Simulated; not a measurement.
`[NH2][GeH2][SnH3]` + `CC(=O)O` → `CC(=O)[O][SnH3]` + `[NH2][GeH3]` at 600 K and 1 bar (cleavage of the Sn–Ge bond).

Calculated with an electronic-structure code (gas phase, PBE0-D4/def2-TZVP geometries, no zero-point term in ΔE). CBS: MP2 limit from def2 TZ/QZ plus the TZ coupled-cluster correction, frozen cores. def2 core potentials past Kr. For Ge, Sn outer-core shells are correlated without core-valence functions, which leaves a few kJ/mol of doubt a bond. Scalar relativity is left out up to krypton. Each species was taken in one conformer, which may not be the lowest. Close contacts that the SMILES don't draw, and that count in the energies: Sn···O 2.65 Å in `CC(=O)[O][SnH3]`.

| species | CCSD(T)/CBS energy (Eh) | H − E (kJ/mol) | S (J/(mol·K)) |
| --- | --- | --- | --- |
| `[NH2][GeH2][SnH3]` | -2349.04588 | 226.1 | 461.1 |
| `CC(=O)O` | -228.87529 | 204.1 | 348.2 |
| `CC(=O)[O][SnH3]` | -444.10417 | 253.8 | 460.7 |
| `[NH2][GeH3]` | -2133.81884 | 167.5 | 333.3 |

H − E and S are ideal-gas, rigid-rotor, harmonic terms from PBE0-D4/def2-TZVP, for one conformer and one mirror image of each species. 1 Eh = 2625.50 kJ/mol, R = 8.31446 J/(mol·K).

Task: By hand: ΔE, ΔH, ΔS and ΔG.

Result: ΔE = (-444.10417) + (-2133.81884) − (-2349.04588) − (-228.87529) = -0.00184 Eh = -4.8 kJ/mol. Δ(H − E) = 253.8 + 167.5 − 226.1 − 204.1 = -8.9, so ΔH = -13.7 kJ/mol. ΔS = 460.7 + 333.3 − 461.1 − 348.2 = -15.3 J/(mol·K). ΔG = -13.7 − 600 × (-15.3)/1000 = -4.5 kJ/mol.

Task: By hand: the equilibrium constant, and the temperature at which ΔG would vanish if ΔH and ΔS stayed fixed.

Result: log₁₀ K = −ΔG/(RT ln 10) = 0.4. ΔG = 0 at ΔH/ΔS = 895 K, though so small a ΔS makes that figure unsure.

TΔS isn't small against ΔH here. The sign of ΔG lies within the doubt. A doubt of 5 kJ/mol in ΔE shifts log₁₀ K by 0.4 here. Other conformers and mirror images would add mixing entropy, several J/(mol·K) or more a flexible species. Modes under 60 cm⁻¹, often nearly free rotors, make the harmonic entropy too high. These are equilibria of isolated gas molecules and say nothing of rates. Largest T1 diagnostic: 0.016 (customary marks: 0.02 for closed shells, 0.045 for open ones).

Wall-clock times of runs on species here (7 to 11 atoms): PBE0-D4/def2-TZVP relaxation (4 runs), 9 to 70 s each; PBE0-D4/def2-TZVP vibrational analysis (4 runs), 38 s to 2.5 min each. They ran on 2 to 4 threads of Arm Neoverse V2 (where recorded). Some hosts were shared, so the times are rough. The program was a development build.
